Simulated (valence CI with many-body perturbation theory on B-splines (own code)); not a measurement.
## Ra⁸²⁺: E2, E3, M2 decay

Level of theory: relativistic CI+MBPT: four valence electrons over a frozen Dirac-Fock core [He], radial functions for each j: 11 s, 11 p, 10 d, 8 f, 5 g, 2 h, with the one-electron correlation potential Σ1 (screened to all orders), the two-electron term Σ2, the three-electron term Σ3, Breit, model QED; selected single and double excitations, second order for the rest, scaled by the run's own slope (own B-spline code, finite nucleus).

No measured spectrum was set against this ion. As an estimate, large intervals hold to a few tenths of a per cent, small ones and those within an open d or f shell to about a per cent. Among the levels kept, up to 1100 cm⁻¹ of a level comes from second order outside the variational space, and about a tenth of that is noise between levels of different J, which matters for small intervals.

Lines 51 to 88 of 88 in falling wavelength, among levels below 22996 eV, chosen from the decays that carry over 1 % of a level's rate. Wavelengths and rates use the calculated energies. Electric multipoles are in the length gauge, E1 and E2 with the static RPA response of the core. Weak lines are less certain than strong ones. Lines between different terms over intervals too small for the method are left out, as are lines whose strength nearly cancels. The highest levels of a list are the least certain.

Levels are named by their leading jj configuration (3d3/2^4 stands for four electrons in 3d with j = 3/2), which in mixed levels can hold well under half, so a name can repeat and another be missing. Letters in brackets count levels of one name in rising energy.

```tsv
λ vac (nm)	Upper	Lower	Type	A (s⁻¹)	Branch %
0.07305	(2s^2 2p3/2 3p3/2) J=1	(2s^2 2p1/2 2p3/2) J=2	E2	4.74e+12	16.3
0.07299	(2s^2 2p3/2 3p3/2) J=3	(2s^2 2p1/2 2p3/2) J=1	E2	3.25e+12	12.0
0.07298	(2s^2 2p3/2 3p3/2) J=1	(2s^2 2p1/2 2p3/2) J=1	E2	5.43e+11	1.9
0.07289	(2s^2 2p3/2 3p3/2) J=2	(2s^2 2p1/2 2p3/2) J=2	E2	3.77e+12	13.2
0.07282	(2s^2 2p3/2 3p3/2) J=2	(2s^2 2p1/2 2p3/2) J=1	E2	1.63e+12	5.7
0.07274	(2s^2 2p3/2 3p3/2) J=0	(2s^2 2p1/2 2p3/2) J=2	E2	5.31e+12	14.9
0.07199	(2s 2p1/2 2p3/2 3d5/2) J=5	(2s 2p1/2^2 2p3/2) J=2	E3	6.22e+10	9.9
0.07175	(2s 2p1/2 2p3/2 3p3/2) J=4	(2s^2 2p1/2 2p3/2) J=2	M2	2.85e+11	2.3
0.07137	(2p1/2^2 2p3/2 3d3/2) J=2	(2s 2p1/2^2 2p3/2) J=1	E2	1.10e+13	2.4
0.07136	(2s 2p1/2 2p3/2 3d3/2) J=3 [a]	(2s^2 2p1/2 2p3/2) J=1	E2	1.57e+13	1.5
0.07133	(2p1/2^2 2p3/2 3d3/2) J=3	(2s 2p1/2^2 2p3/2) J=1	E2	1.72e+13	7.6
0.07128	(2s 2p1/2 2p3/2 3d3/2) J=4	(2s^2 2p1/2 2p3/2) J=2	E2	2.17e+13	17.2
0.07126	(2s 2p1/2^2 3d3/2) J=2	(2s^2 2p1/2^2) J=0	E2	2.30e+13	3.9
0.07092	(2s 2p1/2 2p3/2 3d3/2) J=2 [c]	(2s^2 2p1/2 2p3/2) J=2	E2	6.11e+12	1.2
0.07091	(2p1/2^2 2p3/2 3d3/2) J=2	(2s 2p1/2^2 2p3/2) J=2	E2	2.21e+13	4.8
0.07090	(2s 2p1/2 2p3/2 3d3/2) J=3 [c]	(2s^2 2p1/2 2p3/2) J=2	E2	1.01e+13	3.1
0.07088	(2p1/2^2 2p3/2 3d3/2) J=3	(2s 2p1/2^2 2p3/2) J=2	E2	1.54e+13	6.8
0.07085	(2p1/2^2 2p3/2 3d3/2) J=1	(2s 2p1/2^2 2p3/2) J=2	E2	3.02e+13	3.0
0.07085	(2s 2p1/2 2p3/2 3d3/2) J=2 [c]	(2s^2 2p1/2 2p3/2) J=1	E2	9.27e+12	1.8
0.07083	(2s 2p1/2 2p3/2 3d3/2) J=3 [c]	(2s^2 2p1/2 2p3/2) J=1	E2	3.62e+12	1.1
0.07082	(2p1/2^2 2p3/2 3d3/2) J=0	(2s 2p1/2^2 2p3/2) J=2	E2	3.31e+13	27.0
0.07080	(2s 2p1/2 2p3/2 3d3/2) J=1 [c]	(2s^2 2p1/2 2p3/2) J=1	E2	1.74e+13	1.5
0.07057	(2s 2p1/2 2p3/2 3d5/2) J=4 [a]	(2s^2 2p1/2 2p3/2) J=2	E2	1.62e+12	2.1
0.07026	(2s 2p1/2 2p3/2 3d5/2) J=1 [a]	(2s^2 2p1/2 2p3/2) J=1	E2	3.97e+13	1.3
0.07023	(2s 2p1/2 2p3/2 3d5/2) J=2 [b]	(2s^2 2p1/2 2p3/2) J=2	E2	3.80e+13	1.4
0.07022	(2s 2p1/2^2 3d5/2) J=2	(2s^2 2p1/2^2) J=0	E2	4.29e+13	1.4
0.07016	(2s 2p1/2 2p3/2 3d5/2) J=1 [b]	(2s^2 2p1/2 2p3/2) J=2	E2	4.23e+13	1.3
0.07013	(2s 2p1/2 2p3/2 3d5/2) J=0	(2s^2 2p1/2 2p3/2) J=2	E2	4.32e+13	1.3
0.06999	(2p1/2^2 2p3/2 3d5/2) J=4	(2s 2p1/2^2 2p3/2) J=2	E2	3.43e+13	42.1
0.06994	(2s 2p1/2 2p3/2 3d5/2) J=4 [c]	(2s^2 2p1/2 2p3/2) J=2	E2	2.38e+13	2.0
0.06990	(2s 2p1/2 2p3/2 3d5/2) J=3 [c]	(2s^2 2p1/2 2p3/2) J=1	E2	2.24e+13	2.6
0.06840	(2s^2 2p1/2 4p1/2) J=0	(2s^2 2p1/2 2p3/2) J=2	E2	2.38e+12	1.0
0.06671	(2s 2p1/2^2 4f7/2) J=3	(2s 2p1/2^2 2p3/2) J=1	E2	1.66e+13	2.4
0.06632	(2s 2p1/2^2 4f7/2) J=4	(2s 2p1/2^2 2p3/2) J=2	E2	1.79e+13	2.6
0.06625	(2s^2 2p1/2 4f7/2) J=4	(2s^2 2p1/2 2p3/2) J=2	E2	1.80e+13	2.6
0.06619	(2s^2 2p1/2 4f7/2) J=3	(2s^2 2p1/2 2p3/2) J=1	E2	1.55e+13	2.2
0.05704	(2s^2 2p1/2 4p3/2) J=2	(2s^2 2p1/2^2) J=0	E2	1.85e+12	1.5
0.05663	(2s^2 2p1/2 4f5/2) J=2	(2s^2 2p1/2^2) J=0	E2	1.76e+13	2.4
```

Timing: the run behind this took 90 s (wall time) on one thread of Arm Neoverse V2. The host was shared with other jobs, which can slow a run.
